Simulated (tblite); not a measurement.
Compound: C₄H₇P₃Si.
Bonds: C1–C2, C2–P3 (aromatic), P3–C4 (aromatic), C4–P5 (aromatic), P5–C6 (aromatic), C6–Si7, C6–P8 (aromatic), C2–P8 (aromatic). Hydrogens: H9, H10, H11 on C1; H12 on C4; H13, H14, H15 on Si7.

Computed with GFN2-xTB (tblite), gas phase: Langevin dynamics at 300 K from the optimised GFN2-xTB geometry, time step 0.5 fs, friction 0.01 fs⁻¹, 2000 steps.

Start geometry:
```
atom  x, y, z in Å
C1     -2.726   -0.999    0.393
C2     -1.514   -0.170    0.035
P3     -1.881    1.348   -0.741
C4     -0.357    2.090   -1.080
P5      1.300    1.668   -0.823
C6      1.301    0.127   -0.018
Si7     3.042   -0.526    0.394
P8      0.000   -0.914    0.477
H9     -3.465   -0.403    0.927
H10    -3.206   -1.383   -0.509
H11    -2.443   -1.848    1.017
H12    -0.468    3.054   -1.576
H13     3.677    0.395    1.342
H14     2.906   -1.859    0.980
H15     3.830   -0.572   -0.840
```

The statistics below take the 31 frames saved every 25 fs from 250 to 1000 fs; their kinetic temperature (all 3N coordinates) averages 333 K.

**Question.** How do the bond lengths spread?

**Answer.** 
```csv
bond,start (Å),mean (Å),standard deviation (Å),shortest (Å),longest (Å)
C1–C2,1.512,1.514,0.030,1.444,1.562
C2–P3,1.743,1.752,0.041,1.669,1.848
P3–C4,1.729,1.733,0.030,1.661,1.794
C4–P5,1.729,1.735,0.026,1.689,1.797
P5–C6,1.739,1.745,0.033,1.686,1.814
C6–Si7,1.905,1.915,0.050,1.843,2.017
C6–P8,1.738,1.744,0.033,1.672,1.816
C2–P8,1.744,1.749,0.047,1.657,1.863
C1–H9,1.090,1.097,0.025,1.052,1.144
C1–H10,1.091,1.098,0.025,1.052,1.169
C1–H11,1.090,1.096,0.031,1.028,1.160
C4–H12,1.089,1.092,0.035,1.035,1.187
Si7–H13,1.466,1.469,0.023,1.431,1.520
Si7–H14,1.463,1.471,0.033,1.418,1.531
Si7–H15,1.465,1.473,0.040,1.409,1.548
```

**Question.** Give the same statistics for bond angles, one of each kind among heavy atoms.

**Answer.** 
```json
{"angle": "C1–C2–P3", "start (°)": "114.4", "mean (°)": "114.4", "standard deviation (°)": "5.2", "smallest (°)": "101.3", "largest (°)": "124.3"}
{"angle": "C1–C2–P8", "start (°)": "113.7", "mean (°)": "114.4", "standard deviation (°)": "5.7", "smallest (°)": "104.5", "largest (°)": "127.6"}
{"angle": "P3–C2–P8", "start (°)": "131.9", "mean (°)": "130.4", "standard deviation (°)": "3.4", "smallest (°)": "123.5", "largest (°)": "137.1"}
{"angle": "C2–P3–C4", "start (°)": "106.0", "mean (°)": "105.9", "standard deviation (°)": "2.5", "smallest (°)": "101.2", "largest (°)": "110.5"}
{"angle": "P3–C4–P5", "start (°)": "135.3", "mean (°)": "134.0", "standard deviation (°)": "3.2", "smallest (°)": "128.3", "largest (°)": "141.4"}
{"angle": "C4–P5–C6", "start (°)": "106.6", "mean (°)": "106.3", "standard deviation (°)": "3.2", "smallest (°)": "100.1", "largest (°)": "114.8"}
{"angle": "P5–C6–Si7", "start (°)": "113.9", "mean (°)": "115.6", "standard deviation (°)": "3.9", "smallest (°)": "109.0", "largest (°)": "123.1"}
{"angle": "P5–C6–P8", "start (°)": "131.5", "mean (°)": "130.7", "standard deviation (°)": "3.8", "smallest (°)": "123.1", "largest (°)": "138.4"}
{"angle": "Si7–C6–P8", "start (°)": "114.6", "mean (°)": "112.4", "standard deviation (°)": "3.8", "smallest (°)": "103.6", "largest (°)": "121.2"}
{"angle": "C2–P8–C6", "start (°)": "108.7", "mean (°)": "108.4", "standard deviation (°)": "3.0", "smallest (°)": "102.0", "largest (°)": "116.8"}
```

**Question.** How widely does the potential energy scatter, against a harmonic estimate?

**Answer.** Mean 0.51 eV above the start, standard deviation 0.083 eV, range 0.37 to 0.68 eV. For 39 classical harmonic modes at 300 K the canonical values are 39kT/2 = 0.50 eV and kT·√(39/2) = 0.114 eV.

The run is classical and short, so these are rough statistics of one trajectory.

What follows is the cost of the whole dynamics run. The run took 25 s wall on one thread of an Intel Xeon Platinum 8488C, no GPU, shared host with 96 logical CPUs at a one-minute load of 35, and the process peaked at 0.18 GiB of memory.
